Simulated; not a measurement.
Basis sets compared for C6H10CoO6 (relaxed from a model of cis-Co(H2O)2(malonaldehydate)2, whose bonding it doesn't keep). Charge 0, multiplicity 4. Geometry PBE-D4/def2-SVP. The program on 2 threads of AMD EPYC 7R13 on a shared host and a share (18 GiB) of an NVIDIA H100 80GB HBM3; times are rough, and most runs start from earlier orbitals.

Cartesian coordinates in Å:
```
C 2.248 -0.902 0.926
C 2.694 -1.578 -0.213
C 1.849 -1.908 -1.309
C -1.707 2.335 0.456
C -1.263 2.961 -0.722
C -0.463 2.345 -1.712
Co -0.339 -0.120 -0.265
O -1.358 -1.122 2.352
O -1.760 -1.637 -0.187
O 1.086 -0.386 1.122
O 0.642 -1.581 -1.458
O -1.459 1.132 0.819
O -0.007 1.155 -1.728
H -1.657 -0.196 2.177
H -0.380 -1.004 2.322
H -1.740 -1.689 0.829
H -1.287 -2.425 -0.520
H 2.966 -0.802 1.776
H 3.730 -1.947 -0.225
H 2.304 -2.552 -2.108
H -2.341 2.937 1.150
H -1.563 4.006 -0.889
H -0.193 2.976 -2.594
```

Single mean-field runs in def2-TZVP are fitted with def2-universal-jkfit. In the quartet geometry the species has come apart into loosely held pieces.

Binding counts from free atoms (C triplet, Co quartet, O triplet, H doublet) in the same basis, without a counterpoise term.

```csv
level,functions,energy (Eh),HOMO (eV),LUMO (eV),binding per atom (eV),wall time
PBE-D4/def2-SVP,249,-2067.2194,-4.20,-3.34,4.70,3.5 s
PBE0-D4/def2-SVP,249,-2067.2346,-6.54,-1.62,4.53,8.1 s
```

Q: Estimate the rows for PBE-D4/def2-TZVP (with forces), PBE0-D4/def2-TZVP.

A: 
```json
{"level": "PBE-D4/def2-TZVP (with forces)", "functions": "477", "energy (Eh)": "-2068.1940", "HOMO (eV)": "-4.50", "LUMO (eV)": "-3.65", "binding per atom (eV)": "4.59", "wall time": "7.5 s"}
{"level": "PBE0-D4/def2-TZVP", "functions": "477", "energy (Eh)": "-2068.1957", "HOMO (eV)": "-6.66", "LUMO (eV)": "-1.82", "binding per atom (eV)": "4.44", "wall time": "6 s"}
```
